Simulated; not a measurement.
Reactions of H$_{7}$InN$_{2}$Si, SMILES `N[SiH2][NH][InH2]`.

Gas-phase electronic energies from the program, PBE0-D4/def2-TZVP geometries. CBS: MP2 limit from def2 TZ/QZ plus the TZ coupled-cluster correction, frozen cores. This one scheme is used for every species. def2 core potentials past Kr. For Br, In outer-core shells are correlated without core-valence functions, which leaves a few kJ/mol of doubt a bond. Scalar relativity is left out up to krypton. One conformer a species, not always the lowest. Close contacts that the SMILES don't draw, and that count in the energies: In···N 2.39 Å in `N[SiH2][NH][InH2]`.

Order these by ΔE at CCSD(T)/CBS, lowest first. (Best estimate.)
A. `N[SiH2][NH][InH2]` + `C#N` → `N#[C][InH2]` + `N[SiH2]N`
B. `N[SiH2][NH][InH2]` + `BN` → `NB[SiH2]N` + `[NH2][InH2]`
C. `N[SiH2][NH][InH2]` + `CN1[SiH2][SiH2]1` → `[InH2][CH2]N1[SiH2][SiH2]1` + `N[SiH2]N`
D. `N[SiH2][NH][InH2]` + HBr → `[Br][InH2]` + `N[SiH2]N`
E. `N[SiH2][NH][InH2]` + `N[SiH](S)Cl` → `N[SiH2]S[SiH](N)Cl` + `[NH2][InH2]`
F. `N[SiH2][NH][InH2]` + CH₃SH → `C[S][InH2]` + `N[SiH2]N`
G. `N[SiH2][NH][InH2]` + `C[S][AlH][OH]` → `C[S][AlH][O][InH2]` + `N[SiH2]N`

D (-0.90 eV), F (-0.34 eV), G (+0.04 eV), A (+0.14 eV), E (+0.25 eV), C (+0.94 eV), B (+1.36 eV).

Largest T1 diagnostic: 0.016, for `[NH2][InH2]`.

Wall times of runs on species here: PBE0-D4/def2-TZVP vibrational analysis (16 runs), 3.5 s to 4.5 min each. They ran on 2 to 4 threads of various AMD EPYC, Arm Neoverse and Intel Xeon processors (where recorded), plus one NVIDIA H100 GPU for one of the runs. Some shared hosts and GPUs; development build.
